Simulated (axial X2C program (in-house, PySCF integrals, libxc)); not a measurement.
## Spin–orbit effects along a row: molecules with Na, HF

Computed with an in-house relativistic program for diatomic molecules, spin-free (one-electron X2C) or two-component (2c: spin–orbit coupling with atomic mean-field Coulomb and Gaunt terms, which also bring small scalar terms), in Dyall basis sets with cores contracted in-house; open shells are unrestricted.

Basis sets: At dyall-cv3z, Au dyall-cv3z, Cs dyall-cv3z, Ir dyall-cv3z, Na dyall-cv3z, Tl dyall-cv3z, W dyall-cv3z.

```csv
molecule,spin-free state,Re (Å),ωe (cm⁻¹),De (eV),2c state,Re 2c (Å),ωe 2c (cm⁻¹),De 2c (eV)
NaCs,"M_S = 0, Λ = 0",4.108,91.4,-0.06,Ω = 0,4.107,91.5,-0.06
NaW,"M_S = 5/2, Λ = 0",3.401,78.1,n/a,Ω = 5/2,3.393,78.9,n/a
NaIr,"M_S = 1, Λ = 3",2.813,184.3,0.32,Ω = 3,2.808,177.5,0.17
NaAu,"M_S = 0, Λ = 0",2.682,212.8,0.96,Ω = 0,2.681,213.7,0.97
NaTl,"M_S = 0, Λ = 0",3.336,134.7,-0.07,Ω = 0,3.183,136.4,-0.34
NaAt,"M_S = 0, Λ = 0",2.831,234.7,2.15,Ω = 0,2.849,227.1,1.39
```

Question: Work out the shifts from the spin-free to the two-component result.

Answer: 

| molecule | 2c state | ΔRe (Å) | Δωe (cm⁻¹) | ΔDe (eV) |
| --- | --- | --- | --- | --- |
| NaCs | Ω = 0 | -0.001 | 0.1 | 0.00 |
| NaW | Ω = 5/2 | -0.008 | 0.8 | n/a |
| NaIr | Ω = 3 | other state | other state | n/a |
| NaAu | Ω = 0 | -0.001 | 0.9 | 0.01 |
| NaTl | Ω = 0 | -0.153 | 1.7 | -0.27 |
| NaAt | Ω = 0 | 0.018 | -7.6 | -0.76 |

Shifts of one unit in the last digit are rounding.

Each entry is the lowest single determinant of a limited PBE0 search at one distance. De goes to single-determinant-based atoms at the same level (for ions the charge split of lowest energy) and is withheld (n/a) where an atom does not fit its ground term or J level. Main or longest-lived isotopes. One determinant is a doubtful description, or other states lie close, for NaW, NaIr, NaTl; these need not be ground states, and all values refer to the states named. With several unpaired electrons the Ω given is that of one determinant, not necessarily of the lowest component. The lowest determinant changes configuration between the Hamiltonians for NaIr, so two states are compared there.

Run times: 12 timed runs behind this (inputs of 2 atoms) needed 1.2 to 20 s of wall time each (median 5.5 s), on one thread of various AMD EPYC and Arm Neoverse processors. The hosts were shared with other jobs.
